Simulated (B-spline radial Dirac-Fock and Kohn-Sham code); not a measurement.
# X-ray scattering factor of No⁵³⁺

System: the No⁵³⁺ ion, [Kr] 4d10 4f3.

Calculated with a radial B-spline solver, using Dirac-Fock orbitals of the configuration average with a finite nucleus. f₀ is the Fourier transform of the spherical electron density, S the Waller-Hartree incoherent function, and s = sin θ/λ.

```
s (Å⁻¹)      f₀       S
      0  49.000   0.000
   0.05  48.961   0.031
    0.1  48.844   0.122
   0.15  48.649   0.273
    0.2  48.379   0.482
   0.25  48.036   0.747
    0.3  47.620   1.065
   0.35  47.137   1.433
    0.4  46.588   1.846
   0.45  45.978   2.302
    0.5  45.310   2.795
    0.6  43.822   3.877
    0.7  42.161   5.057
    0.8  40.368   6.300
    0.9  38.484   7.576
      1  36.550   8.861
    1.1  34.603  10.134
    1.2  32.679  11.381
    1.4  29.012  13.767
    1.6  25.725  15.994
    1.8  22.913  18.071
      2  20.592  20.014
    2.5  16.612  24.342
      3  14.229  27.901
    3.5  12.423  30.725
      4  10.768  32.967
      5   7.923  36.348
      6   6.101  38.854
```

f₀ starts at the number of electrons, 49, and has fallen to half at s ≈ 1.69 Å⁻¹. The sum of ⟨r²⟩ over the electrons is 2.126 bohr².
